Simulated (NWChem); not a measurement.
System: bifluoride (HF2 anion); SMILES of its parts F.[F-]

Here is an NWChem input.

```
start job
memory heap 200 mb stack 900 mb global 1100 mb
charge -1
geometry units angstroms noautosym nocenter noautoz
  F      0.000000     0.000000    -1.150289
  H      0.000000     0.000000     0.000000
  F      0.000000     0.000000     1.150289
end
basis spherical
  * library def2-svp
end
dft
  xc b3lyp
  iterations 150
end
property
  response 1 0.0
end
task dft property
```

Sets without diffuse functions describe the anion's extra electron poorly. Geometry: optimised at B3LYP/def2-SVPD. B3LYP is NWChem's, with the RPA form of VWN correlation.

Static field.

Predict the main results of this run. (B3LYP/def2-SVP.) Quantities: basis functions; isotropic polarisability (bohr³); anisotropy (bohr³).


```yaml
number_of_basis_functions: 33
isotropic polarisability (bohr³): 5.2
anisotropy (bohr³): 5.9
```
